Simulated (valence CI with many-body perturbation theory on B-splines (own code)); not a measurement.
At LXXX: electric-dipole lines

Computed by configuration interaction combined with many-body perturbation theory (CI+MBPT): four valence electrons over a frozen Dirac-Fock core [He], a basis of 11 s, 11 p, 9 d, 7 f, 5 g, 2 h, 1 i functions for each j, with the one-electron correlation potential Σ1, the two-electron term Σ2, the three-electron term Σ3, Breit, model QED; selected CI, second order for the rest (own B-spline code, finite nucleus).

No measured spectrum was set against this ion. As an estimate, large intervals hold to a few tenths of a per cent, small ones and those within an open d or f shell to about a per cent. Among the levels kept, up to 270 cm⁻¹ of a level comes from second order outside the variational space, and about a tenth of that is noise between levels of different J, which matters for small intervals.

Lines 151 to 200 of 228 in falling wavelength, among levels below 18805 eV, chosen from the strongest by gf and those to the six lowest levels. Wavelengths and rates use the calculated energies. Electric multipoles are in the length gauge, E1 and E2 with the static RPA response of the core. Weak lines are less certain than strong ones. Lines between different terms over intervals too small for the method are left out, as are lines whose strength nearly cancels. The highest levels of a list are the least certain.

Levels are named by their leading jj configuration (3d3/2^4 stands for four electrons in 3d with j = 3/2), which in mixed levels can hold well under half, so a name can repeat and another be missing. Letters in brackets count levels of one name in rising energy.

```csv
λ vac (Å),Upper,Lower,A (s⁻¹),log gf,Branch %
0.8569,(2s 2p1/2 2p3/2 3s) J=2 [a],(2s 2p1/2^2 2p3/2) J=2,5.92e+13,-1.49,19.6
0.8548,(2s 2p1/2 2p3/2 3s) J=1 [a],(2s 2p1/2^2 2p3/2) J=2,8.21e+13,-1.57,12.9
0.8547,(2s 2p1/2 2p3/2 3s) J=0,(2s 2p1/2^2 2p3/2) J=1,1.01e+14,-1.96,14.0
0.8547,(2s 2p1/2 2p3/2 3s) J=1 [b],(2s 2p1/2^2 2p3/2) J=1,8.89e+13,-1.53,12.7
0.8545,(2s 2p1/2 2p3/2 3s) J=3,(2s 2p1/2^2 2p3/2) J=2,1.02e+14,-1.11,29.9
0.8541,(2s 2p1/2 2p3/2 3s) J=1 [c],(2s 2p1/2^2 2p3/2) J=1,1.66e+13,-2.26,5.2
0.8540,(2s 2p1/2 2p3/2 3s) J=2 [c],(2s 2p1/2^2 2p3/2) J=1,7.64e+13,-1.38,20.9
0.8531,(2s^2 2p1/2 3s) J=1,(2s^2 2p1/2^2) J=0,9.33e+13,-1.52,16.5
0.8525,(2s 2p1/2 2p3/2 3s) J=2 [b],(2s 2p1/2^2 2p3/2) J=2,4.15e+13,-1.65,6.7
0.8503,(2s^2 2p3/2 3s) J=2,(2s^2 2p1/2 2p3/2) J=2,6.19e+13,-1.47,17.2
0.8497,(2s^2 2p3/2 3s) J=1,(2s^2 2p1/2 2p3/2) J=2,9.90e+13,-1.49,14.4
0.8493,(2s^2 2p3/2 3s) J=2,(2s^2 2p1/2 2p3/2) J=1,5.45e+13,-1.53,15.1
0.8487,(2s^2 2p3/2 3s) J=1,(2s^2 2p1/2 2p3/2) J=1,2.33e+13,-2.12,3.4
0.8293,(2s 2p1/2 2p3/2 3p1/2) J=1 [a],(2s^2 2p1/2 2p3/2) J=2,8.92e+13,-1.56,25.6
0.8283,(2s 2p1/2 2p3/2 3p1/2) J=1 [a],(2s^2 2p1/2 2p3/2) J=1,2.54e+14,-1.11,72.9
0.8277,(2s 2p1/2 2p3/2 3p1/2) J=2 [a],(2s^2 2p1/2 2p3/2) J=1,6.41e+14,-0.48,99.0
0.8272,(2p1/2^2 2p3/2 3p1/2) J=1,(2s 2p1/2^2 2p3/2) J=1,2.53e+14,-1.11,16.3
0.8272,(2p1/2^2 2p3/2 3p1/2) J=2,(2s 2p1/2^2 2p3/2) J=1,7.34e+14,-0.42,47.6
0.8269,(2s 2p1/2 2p3/2 3p1/2) J=3,(2s^2 2p1/2 2p3/2) J=2,9.19e+14,-0.18,99.3
0.8262,(2s 2p1/2^2 3p1/2) J=1,(2s^2 2p1/2^2) J=0,9.70e+14,-0.53,99.3
0.8249,(2s^2 2p3/2 3p3/2) J=1,(2s 2p1/2^2 2p3/2) J=1,7.36e+12,-2.65,30.8
0.8240,(2s 2p1/2 2p3/2 3p1/2) J=2 [b],(2s^2 2p1/2 2p3/2) J=2,5.34e+14,-0.57,84.0
0.8230,(2s 2p1/2 2p3/2 3p1/2) J=2 [b],(2s^2 2p1/2 2p3/2) J=1,9.38e+13,-1.32,14.8
0.8229,(2s^2 2p3/2 3p3/2) J=2,(2s 2p1/2^2 2p3/2) J=1,4.70e+12,-2.62,20.2
0.8219,(2s 2p1/2 2p3/2 3p1/2) J=1 [b],(2s^2 2p1/2 2p3/2) J=2,2.62e+14,-1.10,29.4
0.8218,(2s 2p1/2 2p3/2 3p1/2) J=2 [c],(2s^2 2p1/2 2p3/2) J=2,3.73e+14,-0.72,63.9
0.8214,(2p1/2^2 2p3/2 3p1/2) J=1,(2s 2p1/2^2 2p3/2) J=2,1.25e+15,-0.42,80.9
0.8213,(2p1/2^2 2p3/2 3p1/2) J=2,(2s 2p1/2^2 2p3/2) J=2,7.65e+14,-0.41,49.5
0.8210,(2s 2p1/2 2p3/2 3p1/2) J=0,(2s^2 2p1/2 2p3/2) J=1,9.14e+14,-1.03,94.1
0.8210,(2s 2p1/2 2p3/2 3p1/2) J=1 [b],(2s^2 2p1/2 2p3/2) J=1,5.72e+14,-0.76,64.2
0.8208,(2s 2p1/2 2p3/2 3p1/2) J=2 [c],(2s^2 2p1/2 2p3/2) J=1,1.56e+14,-1.10,26.8
0.8191,(2s^2 2p3/2 3p3/2) J=3,(2s 2p1/2^2 2p3/2) J=2,7.82e+12,-2.26,35.9
0.8184,(2s 2p1/2 2p3/2 3p1/2) J=1 [c],(2s^2 2p1/2 2p3/2) J=2,5.12e+14,-0.81,76.9
0.8174,(2s 2p1/2 2p3/2 3p1/2) J=1 [c],(2s^2 2p1/2 2p3/2) J=1,9.31e+13,-1.55,14.0
0.8171,(2s^2 2p3/2 3p3/2) J=2,(2s 2p1/2^2 2p3/2) J=2,4.08e+12,-2.69,17.6
0.8059,(2s 2p1/2 2p3/2 3d3/2) J=2 [a],(2s 2p1/2^2 2p3/2) J=1,2.14e+13,-1.98,2.3
0.8056,(2s 2p1/2 2p3/2 3d3/2) J=1 [a],(2s 2p1/2^2 2p3/2) J=1,6.56e+12,-2.72,0.8
0.8004,(2s 2p1/2 2p3/2 3d3/2) J=2 [a],(2s 2p1/2^2 2p3/2) J=2,5.33e+14,-0.59,56.4
0.8001,(2s 2p1/2 2p3/2 3d3/2) J=1 [a],(2s 2p1/2^2 2p3/2) J=2,1.82e+14,-1.28,23.4
0.7998,(2s 2p1/2 2p3/2 3d3/2) J=3 [a],(2s 2p1/2^2 2p3/2) J=2,7.02e+14,-0.33,80.5
0.7986,(2s 2p1/2 2p3/2 3d3/2) J=1 [c],(2s 2p1/2^2 2p3/2) J=1,4.45e+14,-0.89,47.1
0.7975,(2s 2p1/2 2p3/2 3d3/2) J=3 [b],(2s 2p1/2^2 2p3/2) J=2,2.86e+15,0.28,92.8
0.7975,(2s 2p1/2 2p3/2 3d3/2) J=2 [d],(2s 2p1/2^2 2p3/2) J=1,3.49e+15,0.22,94.9
0.7975,(2s 2p1/2 2p3/2 3d3/2) J=1 [d],(2s 2p1/2^2 2p3/2) J=1,3.14e+15,-0.05,88.1
0.7971,(2s 2p1/2 2p3/2 3d3/2) J=2 [b],(2s 2p1/2^2 2p3/2) J=2,3.00e+15,0.15,85.1
0.7969,(2s 2p1/2 2p3/2 3d3/2) J=0 [b],(2s 2p1/2^2 2p3/2) J=1,3.66e+15,-0.46,84.5
0.7965,(2s 2p1/2 2p3/2 3d3/2) J=1 [b],(2s 2p1/2^2 2p3/2) J=2,3.30e+15,-0.03,89.4
0.7960,(2s^2 2p1/2 3d3/2) J=1,(2s^2 2p1/2^2) J=0,3.62e+15,0.01,88.3
0.7943,(2s^2 2p3/2 3d3/2) J=2,(2s^2 2p1/2 2p3/2) J=2,1.38e+15,-0.18,45.4
0.7938,(2s^2 2p3/2 3d3/2) J=3,(2s^2 2p1/2 2p3/2) J=2,2.71e+15,0.25,96.6
```

Cost: the run behind this took 3.3 min of wall time on one thread of Arm Neoverse V2. The host was shared with other jobs.
